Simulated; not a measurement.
Reaction (formal exchange of groups at the Si–N bond): `C=N[SiH2][SiH2]O` + `CCl` → `O[SiH2][SiH2]CCl` + `C=N`

Isolated molecules relaxed with PBE0-D4/def2-TZVP; ΔE leaves out vibrations. CCSD(T)/CBS is the MP2 limit (def2-TZVPP, def2-QZVPP) plus CCSD(T) − MP2 in def2-TZVPP, frozen cores. This one scheme is used for every species. Functionals use def2-TZVPP. HSE06 is defined as in plane-wave codes. One conformer a species, not always the lowest.

`C=N[SiH2][SiH2]O`:

Z-matrix (Å, degrees):
```
Si
N 1 1.756
Si 1 2.349 2 99.3
H 1 1.496 2 112.6 3 -123.7
H 1 1.487 2 106.8 3 116.8
C 2 1.258 1 125.5 3 124.5
O 3 1.652 1 104.2 2 29.8
H 3 1.486 1 114.1 2 148.4
H 3 1.491 1 110.5 2 -90.0
H 6 1.101 2 124.0 1 3.1
H 6 1.096 2 120.4 1 -177.1
H 7 0.963 3 113.3 1 -18.5
```

`CCl`:

```xyz
5

C     0.100   -0.028   -0.102
Cl   -1.120    0.316    1.137
H     0.984    0.570    0.105
H    -0.310    0.230   -1.075
H     0.345   -1.087   -0.065
```

`O[SiH2][SiH2]CCl`:

Z-matrix (Å, degrees):
```
Si
Si 1 2.353
O 1 1.655 2 111.9
H 1 1.485 2 109.1 3 116.4
H 1 1.489 2 110.0 3 -123.9
C 2 1.891 1 109.5 3 -161.6
H 2 1.492 1 111.0 3 -42.4
H 2 1.489 1 111.7 3 78.2
H 3 0.958 1 117.6 2 -69.7
Cl 6 1.789 2 109.0 1 -53.2
H 6 1.090 2 112.7 1 -172.4
H 6 1.090 2 111.7 1 65.1
```

`C=N`:

Cartesian coordinates in Å:
```
C -0.332 -0.155 0.134
N 0.459 0.809 -0.052
H -0.151 -1.186 -0.190
H -1.273 0.029 0.656
H 1.297 0.503 -0.548
```

| level | ΔE (kJ/mol) | difference from CCSD(T)/CBS |
| --- | --- | --- |
| LDA (SPW92) | 48.8 | 4.7 |
| revPBE-D4 | 45.2 | 1.1 |
| BLYP | 51.6 | 7.5 |
| r2SCAN0 | 48.8 | 4.7 |
| HSE06 | 45.9 | 1.8 |
| BHLYP | 53.4 | 9.3 |
| CAM-B3LYP | 52.0 | 7.9 |
| CCSD(T)/def2-SVP | 39.7 | -4.4 |
| HF/CBS(def2) | 55.4 | 11.3 |
| CCSD/CBS(def2) | 44.7 | 0.6 |
| CCSD(T)/CBS | 44.1 | 0 |

Largest T1 diagnostic among the species: 0.013.

Leaving LDA and LC-ωPBE aside and taking each functional with its dispersion term where it has one, the values, not all of them listed here, spread over 6.4 kJ/mol, from PBE-D4 to BHLYP-D4. LDA lies +3.2 kJ/mol from PBE without D4. At CCSD(T), def2-SVP lies −4.4 kJ/mol from the extrapolated value and def2-TZVPP −0.5 kJ/mol.

CCSD(T)/CBS has its own doubt, a few kJ/mol and more with outer-core shells, so smaller differences from it don't rank the levels.

Wall-clock times of runs on species here (5 to 12 atoms): revPBE-D4/def2-TZVPP single point (4 runs), 1.1 to 2.4 s each on 2 to 4 threads; BHLYP-D4/def2-TZVPP single point (4 runs), 1.1 to 3.7 s each on 2 to 4 threads; PBE0-D4/def2-TZVPP single point (4 runs), 0.8 to 4.6 s each on 2 to 4 threads; CCSD(T)/def2-QZVPP single point (2 runs), 21 to 28 s each on 2 threads; MP2/def2-QZVPP single point (2 runs), 27 to 32 s each on 4 threads; CCSD(T)/def2-TZVPP single point (4 runs), 2.5 s to 4.5 min each on 2 to 4 threads. The processor was Arm Neoverse V1 (where recorded). Some hosts were shared, and the program was a development build.
